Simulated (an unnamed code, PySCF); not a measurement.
In(H)(F)2(HOMe) (CH₅F₂InO), SMILES CO.[F][InH][F] (of its parts, which are bonded in the computed structure), neutral, multiplicity 1.

Geometry optimised at r2SCAN-D4/def2-SVP. The structure was generated by enumeration; whether it is a known compound was not checked. The def2 effective core potentials stand for the cores of In; spin–orbit coupling is left out.

Vertical ionisation energy (IE) and electron affinity (EA) in eV. Rows of orbital energies are one-electron estimates. Where ΔSCF, EOM or ADC give a negative EA the extra electron is unbound and the value depends on the basis.

| level | IE | EA |
|---|---|---|
| −ε(HOMO), −ε(LUMO), M06-2X/def2-TZVP (PySCF) | 10.99 | 0.34 |
| −ε(HOMO), −ε(LUMO), PBE/def2-TZVP (PySCF) | [?] | [?] |
| ΔSCF, CAM-B3LYP/def2-SVPD (unnamed code), final states of multiplicity 2 and 2 | 11.97 | -0.51 |
| ΔSCF, PBE/def2-SVPD (unnamed code), final states of multiplicity 2 and 2 | 10.80 | -0.30 |

**Question.** Complete the blanks. (The exact figures need the calculation; the answer reports its results.)

**Answer.** 
- −ε(HOMO), −ε(LUMO), PBE/def2-TZVP (PySCF), IE: 7.65
- −ε(HOMO), −ε(LUMO), PBE/def2-TZVP (PySCF), EA: 1.98

**Question.** What vertical singlet–triplet gap does ΔSCF give with CAM-B3LYP/def2-SVPD (unnamed code) and with PBE/def2-SVPD (unnamed code)? (The exact figures need the calculation; the answer reports its results.)

**Answer.** 6.39 and 5.59 eV (triplet above singlet where positive).
